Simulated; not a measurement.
At+, 84 electrons, occupied as [Xe] 4f14 5d9 6s2 6p4 7s1 (not the ground configuration). All-electron calculation, scalar-relativistic Kohn-Sham, BLYP, spin-polarised, spherical densities, finite nucleus; open shells are filled with parallel spins first (spin-orbit coupling, left out, can overturn this in heavy ions); Fermi nuclear charge, rms radius 5.5391 fm. Program: a radial shooting solver on a logarithmic mesh with Libxc functionals.

Normalised radial functions P(r) = r R(r), r in bohr:

```
   r/bohr * 5d up, o 5d down, + 6s up (the largest magnitude, 1.02, reaches the edge; | marks zero, & curves that meet)
 0.001558                             & +
 0.002518                             & +
 0.004069                             &  +
 0.006576                             &  +
  0.01071                             & +
  0.01731                             +&
  0.02798                          +  | &
  0.04558                         +   |    &
  0.07366                             +        &
    0.119                             |     +  &
   0.1924                         &  +|
   0.3134              &      +       |
   0.5065                             | &     +
   0.8185                             |     +                    &
    1.333          +                  |                     &
    2.155          +                  |     &
    3.482                        +    |&
    5.628                             &
    9.168                             &
    14.82                             &
```

5d up: eigenvalue -57.640 eV, 2 radial nodes at r = 0.174, 0.489 bohr, <r> = 1.10 bohr, 90 % of the charge inside 1.63 bohr. 5d down: eigenvalue -56.529 eV, 2 radial nodes at r = 0.174, 0.489 bohr, <r> = 1.10 bohr, 90 % of the charge inside 1.62 bohr. 6s up: eigenvalue -33.887 eV, 5 radial nodes at r = 0.0176, 0.0714, 0.184, 0.410, 0.925 bohr, <r> = 1.85 bohr, 90 % of the charge inside 2.64 bohr.

The run behind this took 0.43 s on one thread (processor not recorded).
